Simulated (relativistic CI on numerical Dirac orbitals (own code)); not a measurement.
Electric-dipole transitions in Ac38+

These numbers are calculated, not measured: Dirac-Coulomb-Breit CI, KLI orbitals optimised for each configuration, QED by a radiative potential, unscaled Slater integrals (own radial code, finite nucleus).

Configurations in the expansion (outside the closed core [Ar] 3d10): 4s2 4p6 4d10 4f5, 4s2 4p6 4d9 4f6, 4s2 4p6 4d10 4f4 5s, 4s2 4p5 4d10 4f6, 4s2 4p6 4d10 4f4 5p, 4s2 4p6 4d10 4f3 5s2, 4s2 4p6 4d10 4f3 5s 5p, 4s2 4p6 4d10 4f4 5d, 4s 4p6 4d10 4f6, 4s2 4p6 4d10 4f3 5p2, 4s2 4p6 4d10 4f3 5s 5d, 4p6 4d10 4f7, 4s2 4p6 4d10 4f4 6p. Levels of other configurations are missing.

| λ vac (Å) | Lower | Upper | A (s⁻¹) | log gf | S velocity/length |
| --- | --- | --- | --- | --- | --- |
| 39.438 | 4s2 4p6 4d10 4f5 4G°_5/2 [1] | 4s2 4p6 4d10 4f4 5s 4F_3/2 [321] | 1.38e+11 | -0.89 | 0.73 |
| 39.468 | 4s2 4p6 4d10 4f5 4G°_5/2 [1] | 4s2 4p6 4d10 4f4 5s 4F_3/2 [317] | 1.76e+11 | -0.78 | 0.73 |
| 39.609 | 4s2 4p6 4d10 4f5 4G°_5/2 [1] | 4s2 4p6 4d9 4f6 6F_3/2 [300] | 3.48e+10 | -1.48 | 0.71 |
| 40.163 | 4s2 4p6 4d10 4f5 6F°_3/2 [4] | 4s2 4p6 4d9 4f6 6D_1/2 [379] | 4.69e+10 | -1.64 | 0.78 |
| 40.229 | 4s2 4p6 4d10 4f5 6H°_5/2 [3] | 4s2 4p6 4d9 4f6 4F_3/2 [359] | 2.32e+10 | -1.65 | 0.76 |
| 40.312 | 4s2 4p6 4d10 4f5 6F°_1/2 [5] | 4s2 4p6 4d9 4f6 6D_1/2 [379] | 4.54e+10 | -1.66 | 0.75 |
| 40.321 | 4s2 4p6 4d10 4f5 6F°_3/2 [4] | 4s2 4p6 4d9 4f6 4F_3/2 [359] | 2.21e+10 | -1.67 | 0.74 |
| 40.438 | 4s2 4p6 4d10 4f5 6H°_7/2 [2] | 4s2 4p6 4d9 4f6 6D_9/2 [314] | 1.30e+10 | -1.50 | 0.80 |
| 40.438 | 4s2 4p6 4d10 4f5 2L°_15/2 [7] | 4s2 4p6 4d9 4f6 2L_17/2 [390] | 2.75e+10 | -0.92 | 0.87 |
| 40.626 | 4s2 4p6 4d10 4f5 6H°_9/2 [6] | 4s2 4p6 4d9 4f6 4G_11/2 [350] | 1.14e+10 | -1.47 | 0.84 |
| 40.641 | 4s2 4p6 4d10 4f5 2L°_15/2 [7] | 4s2 4p6 4d9 4f6 4K_17/2 [365] | 5.93e+09 | -1.58 | 0.90 |
| 40.653 | 4s2 4p6 4d10 4f5 4I°_13/2 [10] | 4s2 4p6 4d9 4f6 4I_15/2 [389] | 1.44e+10 | -1.24 | 0.91 |
| 40.661 | 4s2 4p6 4d10 4f5 6H°_7/2 [2] | 4s2 4p6 4d9 4f6 4G_9/2 [291] | 8.13e+09 | -1.70 | 0.79 |
| 40.750 | 4s2 4p6 4d10 4f5 4I°_13/2 [10] | 4s2 4p6 4d9 4f6 4K_15/2 [380] | 1.16e+10 | -1.33 | 0.89 |
| 40.768 | 4s2 4p6 4d10 4f5 6H°_11/2 [8] | 4s2 4p6 4d9 4f6 6G_13/2 [363] | 2.01e+10 | -1.15 | 0.81 |
| 40.791 | 4s2 4p6 4d10 4f5 6H°_9/2 [6] | 4s2 4p6 4d9 4f6 2I_11/2 [333] | 1.41e+10 | -1.37 | 0.77 |
| 41.028 | 4s2 4p6 4d10 4f5 6H°_9/2 [6] | 4s2 4p6 4d9 4f6 4I_11/2 [308] | 9.24e+09 | -1.55 | 0.83 |
| 41.168 | 4s2 4p6 4d10 4f5 4I°_13/2 [10] | 4s2 4p6 4d9 4f6 2L_15/2 [330] | 1.96e+10 | -1.10 | 0.83 |
| 41.570 | 4s2 4p6 4d10 4f5 6H°_13/2 [19] | 4s2 4p6 4d9 4f6 4I_15/2 [389] | 1.31e+10 | -1.27 | 0.88 |
| 41.787 | 4s2 4p6 4d10 4f5 4M°_17/2 [22] | 4s2 4p6 4d9 4f6 2M_19/2 [387] | 1.16e+10 | -1.22 | 0.86 |

Terms are leading LS components. Brackets give the number of a level in order of energy, since labels repeat. The list gives strong lines, with weight on those to low levels, among the lowest 400 of 9793 levels, so that lines to higher ones, which can be the strongest, are missing. Levels whose partners in the same complex of configurations lie outside the list can be far off, and so can their lines. Rates are taken at the computed energies, electric ones in the length gauge. A velocity-to-length ratio far from 1 marks an uncertain rate.

At this charge energies of transitions that change n are usually good to better than 1 %, and those within a shell (Δn = 0) to a few per cent. Terms inside the open d or f shell come out 10 to 20 % too wide with unscaled integrals.

LS names give the leading component of a level, which can be under half, so a name can repeat, a term be missing and a line seem to break the LS rules.

The run behind this took 8.3 s of wall time on one thread (processor not recorded).
